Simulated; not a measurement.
Ideal-gas functions of `B[NH][GeH3]` at 400 K and 1 bar, from a frequency run at PBE0-D4/def2-TZVP.

Molar mass 103.48 g/mol, point group Cs (symmetry number 1), electronic degeneracy 1, moments of inertia 15.636, 126.768, 136.072 u Å². Harmonic wavenumbers (cm⁻¹, unscaled): 75, 267, 308, 581, 636, 640, 801, 849, 870, 890, 955, 1011, 1173, 1271, 1415, 2152, 2155, 2199, 2557, 2637, 3605.

Use S(trans) = R[1.5 ln M + 2.5 ln T − 1.1517]; rotational temperatures θ = 24.2544 K / I; S(rot) = R[ln(√π/σ · √(T³/θAθBθC)) + 1.5]; for each mode x = 1.438777 ν̃/T, S = R[x/(eˣ − 1) − ln(1 − e⁻ˣ)] and H = RT x/(eˣ − 1); 1 cm⁻¹ = 0.0119627 kJ/mol; R = 8.31446 J/(mol·K).

**Question.** By hand: the entropy, in J/(mol·K).

**Answer.** Translation 172.8. Rotation: θ = 1.5512, 0.1913, 0.1782 K, giving 104.2. Vibration, mode by mode: 19.23, 8.96, 7.88, 3.55, 3.04, 3.00, 1.90, 1.66, 1.56, 1.48, 1.22, 1.04, 0.65, 0.48, 0.31, 0.03, 0.03, 0.03, 0.01, 0.01, 0.00, in all 56.1. Electronic 0.0. Sum 333.1 J/(mol·K).

**Question.** By hand: H − E and G − E in kJ/mol, counted from the electronic energy.

**Answer.** Zero-point energy ½ × 27047 × 0.0119627 = 161.8; thermal vibration 12.6; translation, rotation and pV give 4 RT = 13.3. H − E = 187.7 kJ/mol, and G − E = 187.7 − 400 × 333.1/1000 = 54.5 kJ/mol.

Vibration gives 17 % of the entropy, 19.2 J/(mol·K) of it from the mode under 150 cm⁻¹: soft modes count most, and the harmonic formula is weakest for them.

Wall-clock times of runs on this molecule (9 atoms): PBE0-D4/def2-TZVP relaxation, 25 s; PBE0-D4/def2-TZVP vibrational analysis, 1.7 min. They ran on 2 threads (processor not recorded). The program was a development build.
